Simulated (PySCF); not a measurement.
ZnMe2(en): computed shieldings and shifts

ZnMe2(en), C4H14N2Zn, point group C1.

Geometry:
| atom | x (Å) | y (Å) | z (Å) |
| --- | --- | --- | --- |
| Zn1 | 0.992 | -0.012 | 0.699 |
| C2 | 0.297 | -0.049 | 2.575 |
| H3 | -0.809 | -0.017 | 2.623 |
| H4 | 0.655 | 0.804 | 3.178 |
| H5 | 0.600 | -0.956 | 3.129 |
| C6 | 2.528 | 0.027 | -0.583 |
| H7 | 2.207 | 0.233 | -1.623 |
| H8 | 3.076 | -0.933 | -0.615 |
| H9 | 3.281 | 0.795 | -0.334 |
| N10 | -0.496 | 1.434 | -0.278 |
| C11 | -1.259 | 0.697 | -1.271 |
| C12 | -1.641 | -0.675 | -0.735 |
| N13 | -0.451 | -1.426 | -0.377 |
| H14 | -1.089 | 1.788 | 0.470 |
| H15 | -0.004 | 2.225 | -0.688 |
| H16 | -2.174 | 1.221 | -1.608 |
| H17 | -0.622 | 0.569 | -2.161 |
| H18 | -2.248 | -0.548 | 0.177 |
| H19 | -2.285 | -1.185 | -1.476 |
| H20 | 0.041 | -1.773 | -1.199 |
| H21 | -0.669 | -2.224 | 0.216 |

GIAO calculations in PySCF 2.14.0 with density-fitted response routines on the PBE0-D3(BJ)/def2-SVP structure: isolated species, non-relativistic, equivalent atoms averaged; basis pcSseg-1 (pcSseg-2 on Zn).

Task: Give the isotropic shieldings (ppm) with B3LYP, PBE, PBE0.

Result: 
| atoms | environment | B3LYP | PBE | PBE0 |
| --- | --- | --- | --- | --- |
| Zn1 | Zn bonded to 2 C, 2 N | 1407 | 1329 | 1425 |
| N10/N13 | nitrogen bonded to C, Zn, 2 H | 214.1 | 212.4 | 221.4 |
| C11/C12 | carbon bonded to C, N, 2 H | 134.4 | 134.7 | 141.1 |
| C2/C6 | carbon bonded to Zn, 3 H | 197.0 | 197.0 | 202.4 |
| H16/H17/H18/H19 | hydrogen on a carbon bonded to C, N | 28.65 | 28.37 | 28.57 |
| H14/H15/H20/H21 | hydrogen on a nitrogen bonded to C, Zn | 30.50 | 30.36 | 30.41 |
| H3/H4/H5/H7/H8/H9 | hydrogen on a carbon bonded to Zn | 32.47 | 32.21 | 32.39 |
| HOMO–LUMO gap (eV) | – | 5.77 | 4.29 | 6.35 |

Task: And the chemical shifts, against references computed in the same way?

Result: 
| atoms | nucleus, reference | B3LYP | PBE | PBE0 |
| --- | --- | --- | --- | --- |
| N10/N13 | 15N, NH3 | 49.5 | 52.7 | 44.3 |
| C11/C12 | 13C, TMS | 44.8 | 45.3 | 43.3 |
| C2/C6 | 13C, TMS | -17.7 | -17.0 | -18.0 |
| H16/H17/H18/H19 | 1H, TMS | 2.73 | 2.83 | 2.70 |
| H14/H15/H20/H21 | 1H, TMS | 0.88 | 0.84 | 0.86 |
| H3/H4/H5/H7/H8/H9 | 1H, TMS | -1.09 | -1.02 | -1.12 |

Task: Which part of the shielding of Zn1 depends on the functional?

Result: Diamagnetic: B3LYP 2525, PBE 2526, PBE0 2526 ppm; paramagnetic: B3LYP -1119, PBE -1197, PBE0 -1100 ppm. The diamagnetic part, set mainly by inner electrons, hardly moves; the paramagnetic part goes with low-lying magnetically allowed excitations and carries the spread.

Task: What couplings does PBE/pcJ-1 (pcSseg-1 on Zn) (spin–dipole term only in couplings to heteroatoms) give?

Result: 1J(C11,H16) = 126.6, 1J(C2,H3) = 110.9, 1J(N10,H14) = -65.4, 1J(C11,C12) = 34.4, 1J(N10,C11) = -3.4, 2J(C2,C6) = 13.6, 2J(H16,H17) = -12.5, 2J(H3,H4) = -12.2, 2J(H14,H15) = -7.4, 2J(C2,N10) = -3.6, 2J(N10,C12) = -3.4, 3J(H14,H16) = 6.8, 3J(H16,H18) = 5.5, 3J(C11,H20) = 5.0 Hz (averaged over equivalent pairs; isotopes 13C, 1H, 15N).

Experimental scales use liquid or dissolved standards, which lie at an offset from isolated NH3 (liquid NH3: subtract about 20 ppm).

Wall-clock times with 21 atoms in the input: B3LYP/pcSseg-1 Zn:pcSseg-2 NMR shielding, 15 s; PBE0/pcSseg-1 Zn:pcSseg-2 NMR shielding, 20 s; PBE/pcSseg-1 Zn:pcSseg-2 NMR shielding, 22 s; PBE/pcJ-1 Zn:pcSseg-1 indirect spin-spin coupling, 28 s. They ran on 2 threads of AMD EPYC 9R45. This isn't a like-for-like benchmark. The hosts were shared, so the times are rough.
